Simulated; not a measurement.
The numbers below are computed, except where a source is named.
Correlation energies from several functionals, in hartree. Species: At2+ [Hg] 6p3; Ne3+ [He] 2s2 2p3. Code: a radial shooting solver on a logarithmic mesh with Libxc functionals. Model: non-relativistic Kohn-Sham, exchange-only B88, spin-polarised, spherical densities, point nucleus. Every spin shell is full or empty, so the densities are truly spherical. Functionals are evaluated on that one density, not self-consistently.

functional     At2+      Ne3+
PW92        -8.7618  -0.51003
PZ          -8.7683  -0.50109
Wigner      -4.4372  -0.28106
Chachiyo    -8.6674  -0.49333
PBE         -5.1629  -0.19875
PBEsol      -5.7761  -0.24080
LYP         -4.5286  -0.22683
P86         -5.8013  -0.22198
AM05        -8.2681  -0.45611
OP (B88)    -4.4394  -0.22958
TPSS        -5.1584  -0.20424
SCAN        -5.1909  -0.20106

Of two timed runs behind this, the shorter needed 0.11 s of wall time and the longer 0.33 s, on one thread (processor not recorded).
